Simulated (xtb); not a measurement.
xtb input (GFN-FF):

```bash
xtb mol.xyz --gfnff --opt tight --chrg 0 --uhf 1
```
mol.xyz:
```
2

Pb    -0.00000000    -0.00000000    -0.20489551
F      0.00000000     0.00000000     1.86682576
```

Output:

```
           -------------------------------------------------
          |                Calculation Setup                |
           -------------------------------------------------

          ==================== Thresholds ====================
          CN  :   150.00000
          rep :   500.00000
          disp:  2500.00000
          HB1 :   250.00000
          HB2 :   450.00000

          Pauling EN used:
          Z : 9  EN :  3.98
          Z :82  EN :  2.33
          electric field strengths (au): 0.000

           -------------------------------------------------
          |           Force Field Initialization            |
           -------------------------------------------------

          distances ...
          ----------------------------------------
          generating topology and atomic info file ...
          pair mat ...
          computing topology distances matrix with Floyd-Warshall algo ...
          making topology EEQ charges ...
          #fragments for EEQ constrain: 1
          ----------------------------------------
          generating topology and atomic info file ...
          pair mat ...
          computing topology distances matrix with Floyd-Warshall algo ...
          making topology EEQ charges ...
          #fragments for EEQ constrain: 1
          rings ...
          # BATM   0
          # H in HB   0
          doing iterative Hueckel for 1 subsystem(s) ...

  atom   neighbors  erfCN metchar sp-hybrid imet pi  qest     coordinates
    1  Pb      1    0.96   0.00         1    0    0   0.442   -0.000000   -0.000000   -0.387196
    2  F       1    0.96   0.00         0    0    0  -0.442    0.000000    0.000000    3.527789

          #atoms :   2
          #bonds :   1
          #angl  :   0
          #tors  :   0
          #nmol  :   1
          #optfrag :   1
           -------------------------------------------------
          |                   G F N - F F                   |
          |          A general generic force-field          |
          |                  Version 1.0.3                  |
           -------------------------------------------------
          Number of HB bonds (bound hydrogen)     0
          Number of HB bonds (unbound hydrogen)   0
          Number of XB bonds                      0

 E+G (total)                   0 d,  0 h,  0 min,  0.000 sec
 distance/D3 list               ...        0 min,  0.000 sec (  1.143%)
 non bonded repulsion           ...        0 min,  0.000 sec ( 10.172%)
 dCN                            ...        0 min,  0.000 sec (  1.881%)
 EEQ energy and q               ...        0 min,  0.000 sec ( 16.303%)
 D3                             ...        0 min,  0.000 sec ( 24.683%)
 EEQ gradient                   ...        0 min,  0.000 sec ( 12.296%)
 bonds                          ...        0 min,  0.000 sec ( 12.637%)
 bend and torsion               ...        0 min,  0.000 sec (  0.996%)
 bonded ATM                     ...        0 min,  0.000 sec (  0.494%)
 HB/XB (incl list setup)        ...        0 min,  0.000 sec ( 11.279%)

         :::::::::::::::::::::::::::::::::::::::::::::::::::::
         ::                     SUMMARY                     ::
         :::::::::::::::::::::::::::::::::::::::::::::::::::::
         :: total energy              -0.114517920587 Eh    ::
         :: gradient norm              0.025041928381 Eh/a0 ::
         ::.................................................::
         :: bond energy               -0.066390365029 Eh    ::
         :: angle energy               0.000000000000 Eh    ::
         :: torsion energy             0.000000000000 Eh    ::
         :: repulsion energy           0.002413568354 Eh    ::
         :: electrostat energy        -0.050269417067 Eh    ::
         :: dispersion energy         -0.000271706845 Eh    ::
         :: HB energy                  0.000000000000 Eh    ::
         :: XB energy                  0.000000000000 Eh    ::
         :: bonded atm energy          0.000000000000 Eh    ::
         :: external energy            0.000000000000 Eh    ::
         :: add. restraining           0.000000000000 Eh    ::
         :: total charge               0.000000000000 e     ::
         :::::::::::::::::::::::::::::::::::::::::::::::::::::

      -----------------------------------------------------------
     |                   =====================                   |
     |                        A N C O P T                        |
     |                   =====================                   |
     |               Approximate Normal Coordinate               |
     |                Rational Function Optimizer                |
      -----------------------------------------------------------
      -----------------------------------------------------------
     |                   =====================                   |
     |                        A N C O P T                        |
     |                   =====================                   |
     |               Approximate Normal Coordinate               |
     |                Rational Function Optimizer                |
      -----------------------------------------------------------

          ...................................................
          :                      SETUP                      :
          :.................................................:
          :   optimization level             tight          :
          :   max. optcycles                   200          :
          :   ANC micro-cycles                  20          :
          :   degrees of freedom                 1          :
          :.................................................:
          :   RF solver                   davidson          :
          :   write xtbopt.log                true          :
          :   linear (good luck)              true          :
          :   energy convergence         0.1000000E-05 Eh   :
          :   grad. convergence          0.8000000E-03 Eh/α :
          :   maxmium RF displ.          1.0000000          :
          :   Hlow (freq-cutoff)         0.1000000E-01      :
          :   Hmax (freq-cutoff)         5.0000000          :
          :   S6 in model hess.         20.0000000          :
          ...................................................

generating ANC from exact Hessian ...
Using GFN-FF Lindh-Hessian
 Shifting diagonal of input Hessian by    0.0000000000000000
 Lowest  eigenvalues of input Hessian
    0.000000    0.000000    0.000000    0.000000    0.000000    0.312715
 Highest eigenvalues
    0.000000    0.000000    0.000000    0.000000    0.000000    0.312715

........................................................................
.............................. CYCLE    1 ..............................
........................................................................
     iter. time                 ...        0 min,  0.000 sec
 * total energy  :    -0.1145179 Eh     change        0.0000000E+00 Eh
   gradient norm :     0.0250419 Eh/α   predicted     0.0000000E+00 (   0.00%)
   displ. norm   :     0.0795721 α      lambda       -0.1992640E-02
   maximum displ.:     0.0795721 α      in ANC's #1, #1, #1, ...

........................................................................
.............................. CYCLE    2 ..............................
........................................................................
     iter. time                 ...        0 min,  0.000 sec
 * total energy  :    -0.1157098 Eh     change       -0.1191926E-02 Eh
   gradient norm :     0.0043913 Eh/α   predicted    -0.1002628E-02 ( -15.88%)
   displ. norm   :     0.0169161 α      lambda       -0.7428389E-04
   maximum displ.:     0.0169161 α      in ANC's #1, #1, #1, ...

........................................................................
.............................. CYCLE    3 ..............................
........................................................................
     iter. time                 ...        0 min,  0.000 sec
 * total energy  :    -0.1157438 Eh     change       -0.3398572E-04 Eh
   gradient norm :     0.0003957 Eh/α   predicted    -0.3715291E-04 (   9.32%)
   displ. norm   :     0.0020973 α      lambda       -0.5541094E-06
   maximum displ.:     0.0020973 α      in ANC's #1, #1, #1, ...

........................................................................
.............................. CYCLE    4 ..............................
........................................................................
     iter. time                 ...        0 min,  0.000 sec
 * total energy  :    -0.1157440 Eh     change       -0.1994325E-06 Eh
   gradient norm :     0.0002051 Eh/α   predicted    -0.2766038E-06 (  38.70%)
   displ. norm   :     0.0007161 α      lambda       -0.1008611E-06
   maximum displ.:     0.0007161 α      in ANC's #1, #1, #1, ...

   *** GEOMETRY OPTIMIZATION CONVERGED AFTER 4 ITERATIONS ***

------------------------------------------------------------------------
 total energy gain   :        -0.0012261 Eh       -0.7694 kcal/mol
 total RMSD          :         0.0667445 a0        0.0353 Å
 total power (kW/mol):        -0.8047886 (step)-3501.1359 (real)
------------------------------------------------------------------------

 ANCopt (total)                0 d,  0 h,  0 min,  0.001 sec
 optimizer setup                ...        0 min,  0.000 sec ( 13.564%)
 model hessian                  ...        0 min,  0.000 sec (  2.949%)
 ANC generation                 ...        0 min,  0.000 sec ( 20.002%)
 coordinate transformation      ...        0 min,  0.000 sec (  2.849%)
 single point calculation       ...        0 min,  0.000 sec (  9.568%)
 optimization log               ...        0 min,  0.000 sec ( 14.919%)
 hessian update                 ...        0 min,  0.000 sec (  1.767%)
 rational function              ...        0 min,  0.000 sec ( 16.341%)

================
 final structure:
================
2
 xtb: 6.7.1 (edcfbbe)
Pb           0.00000000000000        0.00000000000000       -0.16957582807682
F            0.00000000000000        0.00000000000000        1.83150607807682
Note: The following floating-point exceptions are signalling: IEEE_DIVIDE_BY_ZERO IEEE_UNDERFLOW_FLAG IEEE_DENORMAL
normal termination of xtb

 Bond Distances (Angstroems)
 ---------------------------
Pb1-F2=2.0011        F2-Pb1=2.0011
 Pb F  Rav=2.0011 sigma=0.0000  Rmin=2.0011  Rmax=2.0011     1

 selected bond angles (degree)
 --------------------

 selected dihedral angles (degree)
 ---------------------------------

           -------------------------------------------------
          |                Final Singlepoint                |
           -------------------------------------------------
         :::::::::::::::::::::::::::::::::::::::::::::::::::::
         ::                     SUMMARY                     ::
         :::::::::::::::::::::::::::::::::::::::::::::::::::::
         :: total energy              -0.115744031795 Eh    ::
         :: gradient norm              0.000205136278 Eh/a0 ::
         ::.................................................::
         :: bond energy               -0.067939974639 Eh    ::
         :: angle energy               0.000000000000 Eh    ::
         :: torsion energy             0.000000000000 Eh    ::
         :: repulsion energy           0.003856529745 Eh    ::
         :: electrostat energy        -0.051388823242 Eh    ::
         :: dispersion energy         -0.000271763659 Eh    ::
         :: HB energy                  0.000000000000 Eh    ::
         :: XB energy                  0.000000000000 Eh    ::
         :: bonded atm energy          0.000000000000 Eh    ::
         :: external energy            0.000000000000 Eh    ::
         :: add. restraining           0.000000000000 Eh    ::
         :: total charge               0.000000000000 e     ::
         :::::::::::::::::::::::::::::::::::::::::::::::::::::

           -------------------------------------------------
          |                Property Printout                |
           -------------------------------------------------

molecular dipole:
                 x           y           z       tot (Debye)
 q only:        0.000       0.000      -1.538       3.910
           -------------------------------------------------
          |                Geometry Summary                 |
           -------------------------------------------------

      molecular mass/u    :      226.2153112
   center of mass at/Å    :        0.0000000       0.0000000      -0.0015175
  moments of inertia/u·Å² :        0.0000000E+00   0.6968673E+02   0.6968673E+02
rotational constants/cm⁻¹ :             Infinity   0.2419059E+00   0.2419059E+00

optimized geometry written to: xtbopt.xyz

           -------------------------------------------------
          | TOTAL ENERGY               -0.115744031795 Eh   |
          | GRADIENT NORM               0.000205136278 Eh/α |
           -------------------------------------------------
########################################################################
[WARNING] Runtime exception occurred
-1- gfnff_setup: Could not read topology file.
########################################################################

------------------------------------------------------------------------
------------------------------------------------------------------------
 total:
 SCF:
 ANC optimizer:
```
